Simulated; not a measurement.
Ideal-gas functions of C₂H₄B₂O, SMILES `BC#CBO` at 800 K and 1 bar, from a frequency run at PBE0-D4/def2-TZVP.

Molar mass 65.68 g/mol, point group Cs (symmetry number 1), electronic degeneracy 1, moments of inertia 12.983, 245.982, 254.638 u Å². Harmonic wavenumbers (cm⁻¹, unscaled): 113, 136, 238, 280, 354, 524, 624, 727, 860, 907, 982, 1000, 1068, 1184, 1228, 1413, 2205, 2598, 2602, 2683, 3893.

Use S(trans) = R[1.5 ln M + 2.5 ln T − 1.1517]; rotational temperatures θ = 24.2544 K / I; S(rot) = R[ln(√π/σ · √(T³/θAθBθC)) + 1.5]; for each mode x = 1.438777 ν̃/T, S = R[x/(eˣ − 1) − ln(1 − e⁻ˣ)] and H = RT x/(eˣ − 1); 1 cm⁻¹ = 0.0119627 kJ/mol; R = 8.31446 J/(mol·K).

Task: By hand: the entropy, in J/(mol·K).

Result: Translation 181.6. Rotation: θ = 1.8682, 0.0986, 0.0953 K, giving 117.4. Vibration, mode by mode: 21.58, 20.04, 15.43, 14.11, 12.21, 9.11, 7.78, 6.65, 5.47, 5.11, 4.59, 4.47, 4.06, 3.44, 3.23, 2.49, 0.80, 0.44, 0.44, 0.39, 0.06, in all 141.9. Electronic 0.0. Sum 440.9 J/(mol·K).

Task: By hand: H − E and G − E in kJ/mol, counted from the electronic energy.

Result: Zero-point energy ½ × 25619 × 0.0119627 = 153.2; thermal vibration 56.9; translation, rotation and pV give 4 RT = 26.6. H − E = 236.7 kJ/mol, and G − E = 236.7 − 800 × 440.9/1000 = -116.0 kJ/mol.

Vibration gives 32 % of the entropy, 41.6 J/(mol·K) of it from the modes under 150 cm⁻¹: soft modes count most, and the harmonic formula is weakest for them. The sum counts one conformer and one mirror image; others add a mixing term.

Wall-clock times of runs on this molecule (9 atoms): PBE0-D4/def2-TZVP relaxation, 31 s; PBE0-D4/def2-TZVP vibrational analysis, 2.3 min. They ran on 2 threads of Arm Neoverse V1. The hosts were shared, and the program was a development build.
